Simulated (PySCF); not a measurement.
Predicted microwave data (PBE0-D3(BJ)/def2-SVP geometry optimisation, gas phase (PySCF 2.14.0)) for one isomer of CH7FSSi2:

```
Rotational constants : A = 3928, B = 1274, C = 1036 MHz
Dipole components    : |μa| = 1.89 D, |μb| = 0.92 D, |μc| = 0.02 D
Inertial defect      : -37.34 u·Å²
κ                    : -0.84
```

Question: Which structure is it? (One computed conformer of each.)
A. `[CH3:1][SiH2:2][Si@H:3]([F:4])[SH:5]` with C1–Si2–Si3–F4 -53°, Si2–Si3–S5–H 42°
B. `[F:1][SiH2:2][S:3][CH2:4][SiH3:5]` with F1–Si2–S3–C4 -64°, Si2–S3–C4–Si5 -89°

Answer: A. It is C[SiH2][Si@H](F)S, an asymmetric top, point group C1. The candidates at the same level (rigid rotor, commonest isotopes):

```
           SMILES  A (MHz)  B (MHz)  C (MHz)  μa (D)  μb (D)  μc (D)  Δ (u·Å²)  point group                        rotor
  F[SiH2]SC[SiH3]     4131     1212     1112    0.90    0.40    0.19    -84.77           C1  near-prolate asymmetric top
C[SiH2][Si@H](F)S     3928     1274     1036    1.89    0.92    0.02    -37.34           C1               asymmetric top
```

`F[SiH2]SC[SiH3]` has C 7 % too high. No structure here is proved a minimum.

Time and hardware: of two timed runs behind this (PBE0-D3(BJ)/def2-SVP geometry optimisation; inputs of 12 atoms), the shorter took 41 s of wall time and the longer 66 s, on one thread of Arm Neoverse V1 or Arm Neoverse V2. The hosts were shared, so the times are rough.
